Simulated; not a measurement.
Values are calculated unless marked as measured or tabulated.
Initial-state core-level shifts of the hassium ion Hs+ when its valence configuration changes from [Rn] 5f14 6d5 7s2. Code: a radial shooting solver on a logarithmic mesh with Libxc functionals. Model: scalar-relativistic Kohn-Sham, r2SCAN, spin-polarised, spherical densities, finite nucleus; open shells are filled with parallel spins first (spin-orbit coupling, left out, can overturn this in heavy ions); meta-GGA in the generalised Kohn-Sham scheme; Fermi nuclear charge, rms radius 5.97 fm (estimated from 0.836 A^(1/3) + 0.57 fm). Shifts are changes of the shell-averaged eigenvalues in eV (positive: less bound); the change of the density at the nucleus, which sets a Mossbauer isomer shift, is in e/bohr^3, on a base of 2.82e+07.

valence                3p       4s       4f       5p  density at nucleus
5f14 6d6 7s1       +1.866   +1.857   +1.855   +1.852               -1104
5f13 6d6 7s2       -9.010   -8.834   -8.845   -7.897                +642
5f14 6d7           +3.468   +3.449   +3.447   +3.443               -2354
5f13 6d5 7s2 7p1  -13.083  -12.894  -12.902  -11.940                +856
5f14 6d6.5 7s0.5   +2.667   +2.653   +2.651   +2.648               -1745
5f14 6d5 7s1 7p1   -1.847   -1.850   -1.851   -1.857                -991
5f14 6d4 7s1 7p2   -5.962   -5.951   -5.948   -5.935                -885
5f14 6d3 7s2 7p2   -8.491   -8.457   -8.450   -8.402                +509
5f14 6d5 7p2       -3.848   -3.855   -3.856   -3.864               -2296

Timing: 10 timed runs behind this took 0.31 to 0.36 s of wall time each (median 0.34 s), on one thread (processor not recorded).
